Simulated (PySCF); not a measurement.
# `InChI=1S/C5H6BrN/c1-5(6)3-2-4-7/h3H,2H2,1H3/b5-3-`

Molfile (atoms numbered from 1):
```
C5H6BrN
     RDKit          3D

 13 12  0  0  0  0  0  0  0  0999 V2000
    2.2152    0.1126    0.0097 C   0  0  0  0  0  0  0  0  0  0  0  0
    0.8160   -0.3689    0.1767 C   0  0  0  0  0  0  0  0  0  0  0  0
    0.6783   -1.8995    1.3303 Br  0  0  0  0  0  0  0  0  0  0  0  0
   -0.2548    0.1545   -0.3994 C   0  0  0  0  0  0  0  0  0  0  0  0
   -1.6731   -0.3100   -0.2528 C   0  0  0  0  0  0  0  0  0  0  0  0
   -2.4739    0.7514    0.3110 C   0  0  0  0  0  0  0  0  0  0  0  0
   -3.0864    1.6058    0.7578 N   0  0  0  0  0  0  0  0  0  0  0  0
    2.6346    0.3925    0.9762 H   0  0  0  0  0  0  0  0  0  0  0  0
    2.8381   -0.6803   -0.4050 H   0  0  0  0  0  0  0  0  0  0  0  0
    2.2472    0.9741   -0.6529 H   0  0  0  0  0  0  0  0  0  0  0  0
   -0.1165    1.0205   -1.0343 H   0  0  0  0  0  0  0  0  0  0  0  0
   -2.0878   -0.5670   -1.2339 H   0  0  0  0  0  0  0  0  0  0  0  0
   -1.7414   -1.1852    0.3989 H   0  0  0  0  0  0  0  0  0  0  0  0
  1  2  1  0
  2  3  1  0
  2  4  2  0
  4  5  1  0
  5  6  1  0
  6  7  3  0
  1  8  1  0
  1  9  1  0
  1 10  1  0
  4 11  1  0
  5 12  1  0
  5 13  1  0
M  END
```

Theory: GIAO CAM-B3LYP/pcSseg-1 magnetisability, rotational g tensor and spin-rotation constants, non-relativistic, gas phase (PySCF 2.14.0). Geometry: GFN2-xTB.

The calculation is non-relativistic, which matters for the atoms heavier than Zn.

(1) Give the nuclear spin-rotation constants along the inertial axes (H = +C I·J) beside the isotropic shieldings.

(2) How do the rotational constants and the g tensor change when H8, H9, H10, H11, H12, H13 are replaced by deuterium?

Answers

(1) Rotational constants 2.9978, 0.9234, 0.7630 GHz. A star marks the isotopologue with that one atom substituted, in its own axes.
```
atom  isotope  Caa (kHz)  Cbb (kHz)  Ccc (kHz)  mean (kHz)  σ (ppm)
 Br3     79Br      5.995      0.900      1.553       2.816   2029.7
  N7      14N      0.301      0.209      0.115       0.209    -35.7
  H8       1H     -0.291     -0.101      0.015      -0.126     29.3
  H9       1H     -0.047     -0.100     -0.049      -0.066     29.4
 H10       1H     -0.205     -0.007     -0.090      -0.101     29.6
 H11       1H     -0.191      0.050     -0.092      -0.078     25.9
 H12       1H     -0.293     -0.100      0.013      -0.127     29.0
 H13       1H     -0.205      0.008     -0.087      -0.095     28.2
  C1     13C*      0.507      0.123      0.141       0.257    154.0
  C2     13C*      0.939      0.469      0.176       0.528     30.9
  C4     13C*      0.839      0.442      0.143       0.475     54.5
  C5     13C*      0.453      0.129      0.114       0.232    164.6
  C6     13C*      0.518      0.420      0.211       0.383     62.5
```
For the geometry as given, no vibrational averaging.

(2) Constants 2.5376, 0.8895, 0.7205 GHz; g -0.0133, -0.0143, -0.0074, against -0.0150, -0.0147, -0.0079 before.

Cost: the PySCF run behind this (13 atoms in its input) took 45 s of wall time on one thread of Arm Neoverse V1, with a peak memory of 0.94 GiB. The host was shared with other jobs.
